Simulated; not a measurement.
Ionisation ladder of uranium, from U LXVII to U LXXXVIII. Each ion is in the ground configuration listed by NIST, and IE = E(next ion) - E(this ion). All-electron calculation, non-relativistic Kohn-Sham, LDA (Slater exchange, Perdew-Wang correlation), spin-unpolarised, spherical densities, point nucleus; relativity is left out, which matters for an element this heavy. Program: a radial shooting solver on a logarithmic mesh with Libxc functionals.

| species | configuration | IE, Delta-SCF (eV) | -e(HOMO) (eV) | HOMO | IE, NIST (eV) | kind | error (eV) |
|---|---|---|---|---|---|---|---|
| U LXVII | [Ar] 3d8 | 7760.8 | 7675.0 | 3d | 7730 | theory | +30.8 |
| U LXVIII | [Ar] 3d7 | 7933.3 | 7846.8 | 3d | 7910 | theory | +23.3 |
| U LXIX | [Ar] 3d6 | 8107.1 | 8020.0 | 3d | 8090 | theory | +17.1 |
| U LXX | [Ar] 3d5 | 8282.3 | 8194.5 | 3d | 8260 | theory | +22.3 |
| U LXXI | [Ar] 3d4 | 8458.7 | 8370.3 | 3d | 8650 | theory | -191.3 |
| U LXXII | [Ar] 3d3 | 8636.4 | 8547.3 | 3d | 8830 | theory | -193.6 |
| U LXXIII | [Ar] 3d2 | 8815.2 | 8725.6 | 3d | 9030 | theory | -214.8 |
| U LXXIV | [Ar] 3d1 | 8995.2 | 8905.0 | 3d | 9210 | theory | -214.8 |
| U LXXV | [Ar] | 9472.7 | 9395.4 | 3p | 9720 | theory | -247.3 |
| U LXXVI | [Ne] 3s2 3p5 | 9627.7 | 9550.1 | 3p | 9870 | theory | -242.3 |
| U LXXVII | [Ne] 3s2 3p4 | 9783.0 | 9705.3 | 3p | 10040 | theory | -257.0 |
| U LXXVIII | [Ne] 3s2 3p3 | 9938.4 | 9860.7 | 3p | 10200 | theory | -261.6 |
| U LXXIX | [Ne] 3s2 3p2 | 10093.9 | 10016.2 | 3p | 11410 | theory | -1316.1 |
| U LXXX | [Ne] 3s2 3p1 | 10248.8 | 10171.5 | 3p | 11600 | theory | -1351.2 |
| U LXXXI | [Ne] 3s2 | 10562.3 | 10491.4 | 3s | 11990 | theory | -1427.7 |
| U LXXXII | [Ne] 3s1 | 10698.8 | 10632.4 | 3s | 12160 | theory | -1461.2 |
| U LXXXIII | [Ne] | 24809 | 24603 | 2p | 25260 | theory | -451.4 |
| U LXXXIV | [He] 2s2 2p5 | 25221 | 25015 | 2p | 25680 | theory | -458.9 |
| U LXXXV | [He] 2s2 2p4 | 25635 | 25428 | 2p | 26150 | theory | -515.3 |
| U LXXXVI | [He] 2s2 2p3 | 26049 | 25842 | 2p | 26590 | theory | -541.3 |
| U LXXXVII | [He] 2s2 2p2 | 26462 | 26256 | 2p | 31060 | theory | -4597.8 |
| U LXXXVIII | [He] 2s2 2p1 | 26873 | 26668 | 2p | 31640 | theory | -4766.6 |

Reference values: NIST Atomic Spectra Database (exp. = measured, semi-emp. = semi-empirical, theory = theoretical value adopted there). The ionisation energy per charge of the ion left behind rises most, in proportion, at U LXXXIII ([Ne]), from 130.47 to 298.90 eV. Relativity is left out here, which matters for elements this heavy. Spin polarisation and multiplet splitting are left out, so open shells lie too high by an amount that depends on their filling.

Beside tabulated values, note that spin-unpolarised runs miss the spin-polarisation part of the exchange energy of open shells.

Run times: 23 timed runs behind this took 0.03 to 0.07 s of wall time each (median 0.05 s), on one thread (processor not recorded).
